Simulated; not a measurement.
Species: neutral neodymium. Configuration: [Kr] 4d10 4f4 5s1 5p6 6s2 5d1 (not the ground configuration).

Calculated with a radial shooting solver on a logarithmic mesh with Libxc functionals: Dirac Kohn-Sham, exchange-only PBE, spin-unpolarised, spherical densities, finite nucleus; open shells fill j = l - 1/2 first; Fermi nuclear charge, rms radius 4.9123 fm.

Energy parts (eV):
part                  energy
total             -261900.24
kinetic            282492.90
electron-nucleus  -639874.30
Hartree            101456.70
exchange            -5975.53

Orbitals (lengths in bohr, moments of r in powers of bohr; r(90%) holds 90 % of the orbital's charge):
| orbital | occ. | eigenvalue (eV) | r(90%) | small-component weight |
|---|---|---|---|---|
| 1s1/2 | 2 | -43361.59 | 0.0426 | 4.95e-02 |
| 2s1/2 | 2 | -7012.368 | 0.156 | 1.08e-02 |
| 2p1/2 | 2 | -6634.749 | 0.139 | 1.09e-02 |
| 2p3/2 | 4 | -6114.609 | 0.147 | 1.02e-02 |
| 3s1/2 | 2 | -1522.669 | 0.391 | 3.35e-03 |
| 3p1/2 | 2 | -1361.332 | 0.384 | 3.30e-03 |
| 3p3/2 | 4 | -1257.506 | 0.401 | 3.10e-03 |
| 3d3/2 | 4 | -976.4230 | 0.374 | 2.98e-03 |
| 3d5/2 | 6 | -953.9744 | 0.380 | 2.93e-03 |
| 4s1/2 | 2 | -304.4541 | 0.873 | 1.04e-03 |
| 4p1/2 | 2 | -243.5798 | 0.908 | 9.73e-04 |
| 4p3/2 | 4 | -221.0765 | 0.949 | 9.08e-04 |
| 4d3/2 | 4 | -121.0190 | 1.06 | 7.55e-04 |
| 4d5/2 | 6 | -117.0440 | 1.07 | 7.37e-04 |
| 4f5/2 | 4 | -3.8880 | 1.85 | 3.82e-04 |
| 4f7/2 | 0 | -3.4707 | 1.89 | 3.74e-04 |
| 5s1/2 | 1 | -42.0149 | 2.10 | 2.25e-04 |
| 5p1/2 | 2 | -25.5468 | 2.40 | 1.78e-04 |
| 5p3/2 | 4 | -22.3989 | 2.54 | 1.62e-04 |
| 5d3/2 | 1 | -2.2933 | 4.81 | 6.00e-05 |
| 5d5/2 | 0 | -2.0832 | 4.98 | 5.67e-05 |
| 6s1/2 | 2 | -3.2509 | 6.48 | 2.58e-05 |
| 6p1/2 | 0 | -1.0453 | 9.62 | 1.17e-05 |
| 6p3/2 | 0 | -0.8901 | 10.3 | 1.00e-05 |

The highest occupied level is 5d3/2 at -2.293 eV. The configuration is held as typed, so some empty levels lie below it. Summed over all electrons, <r^2> = 93.11 bohr^2, which gives a Langevin (diamagnetic) susceptibility term of -73.7 x 10^-6 cm^3/mol. The electron density at the nucleus is 4.534e+05 e/bohr^3.

Run on one thread of a shared host, so times are rough (Arm Neoverse N1): 0.22 s of CPU time, 0.22 s wall, 15 iterations on 2440 mesh points.
